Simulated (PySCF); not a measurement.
Constitutional and geometric isomers with formula C4H8Si. All species are isolated molecules in the gas phase. One relaxed conformer stands for each flexible species; it need not be the lowest. Strings in code marks are SMILES.

The brightest of the four lowest singlets (TDA) from two functionals at the same geometries (B3LYP-D3(BJ)/def2-TZVP), both in PySCF: PBE-D3(BJ)/def2-TZVP and B3LYP-D3(BJ)/def2-TZVP. B3LYP has the VWN-RPA correlation part, as in Gaussian. Excitations are Tamm–Dancoff values on a coarser integration grid. The brightest of the four is picked for each functional by itself, so it need not be the same excitation in both. The basis has no diffuse functions, so Rydberg states are missing or too high.

| species | PBE-D3(BJ)/def2-TZVP (eV) |
|---|---|
| `C=CC[SiH]=C` (C–C–C–Si torsion -104°, C–C–Si–C torsion -114°) | 5.79 |
| `C[C@@H]1CC1=[SiH2]` | 5.12 |
| `[SiH2]=C=CCC` | 5.18 |
| `C[Si](C)=C=C` | 5.48 |

Q: What does B3LYP-D3(BJ)/def2-TZVP give for each?

A: 
- `C=CC[SiH]=C` (C–C–C–Si torsion -104°, C–C–Si–C torsion -114°): 5.05
- `C[C@@H]1CC1=[SiH2]`: 5.13
- `[SiH2]=C=CCC`: 5.26
- `C[Si](C)=C=C`: 5.59
Over these rows, drawn at random from the members with no instability flagged (it was tested for open shells, ions and some series alone), PBE minus B3LYP-D3(BJ): mean +0.14 eV, from -0.11 eV to +0.74 eV. The mean is positive only through `C=CC[SiH]=C`, where the two functionals probably pick different states; in the other three rows PBE lies slightly lower. The mean is thus no measure of how PBE shifts a given excitation.
